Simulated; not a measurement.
Question: Charge is removed step by step from the 2p level of neutral carbon, starting from [He] 2s2 2p2. Calculated with a radial shooting solver on a logarithmic mesh with Libxc functionals: scalar-relativistic Kohn-Sham, PBE, spin-unpolarised, spherical densities, finite nucleus; Fermi nuclear charge, rms radius 2.4702 fm. At the starting occupation the eigenvalue is -5.285 eV. Estimate the energy to remove one whole electron from this level, the eigenvalue at the end, and how far E(n) bends from a straight line.

Answer: Delta-SCF 10.861 eV; final eigenvalue -17.005 eV; the deviation from the straight line is -1.467 eV at 0.5 electron removed, the largest on the grid computed. Slater's transition state (half an electron removed) gives 10.720 eV. Integrating minus the eigenvalue over the occupation (Janak's theorem) gives 10.862 eV. In this scalar-relativistic scheme the density is built from large components alone, so the theorem holds only approximately. The mean slope of the eigenvalue, de/dn, is 11.7 eV per electron. Ionisation energy of C in the NIST Atomic Spectra Database: 11.260 eV (measured).

Beside tabulated values, note that spin-unpolarised runs miss the spin-polarisation part of the exchange energy of open shells.

Run times: 11 timed runs behind this took 0.03 to 0.04 s of wall time each (median 0.03 s), on one thread of Arm Neoverse V2. The hosts were shared with other jobs.
